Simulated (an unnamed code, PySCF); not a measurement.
Gas-phase reaction 3 R1 → 2 P1, each structure at its B3LYP-D3(BJ)/def2-TZVP stationary point, reached from a drawn start (curvature not checked).
R1, O2Si2 (charge 0, multiplicity 1, Z-matrix in Å and degrees):
```
O
Si 1 1.6993
Si 1 1.6993 2 92.72
O 2 1.6993 1 87.28 3 0.00
```
P1, O3Si3 (SMILES [o+]1[si-][o+][si-][o+][si-]1) (charge 0, multiplicity 1):
```xyz
6

Si     1.803     0.000     0.000
O      0.750     1.299     0.000
Si    -0.902     1.562     0.000
O     -1.500     0.000     0.000
Si    -0.902    -1.562     0.000
O      0.750    -1.299     0.000
```

P less R. No zero-point or thermal terms.

Cores are frozen in the correlated methods.

Programs: unnamed code (Gaussian orbitals); PySCF for the D3/D4 terms. All values are computed, each at the level named.

```csv
level,reaction energy (kcal/mol)
SVWN5/def2-TZVPP,-70.78
PBE/def2-TZVPP,-60.37
PBE-D3(BJ)/def2-TZVPP,-64.72
revPBE/def2-TZVPP,-54.79
revPBE-D4/def2-TZVPP,-67.11
wB97M-V/def2-TZVPP,-66.32
SCS-MP2/cc-pV(T+d)Z,-63.88
CCSD/cc-pV(D+d)Z,[?]
CCSD/cc-pV(T+d)Z,[?]
```

Question: Fill in the missing entries.

Answer: 
- CCSD/cc-pV(D+d)Z, reaction energy (kcal/mol): -69.13
- CCSD/cc-pV(T+d)Z, reaction energy (kcal/mol): -67.39

The unnamed code is a quantum-chemistry and plane-wave program.
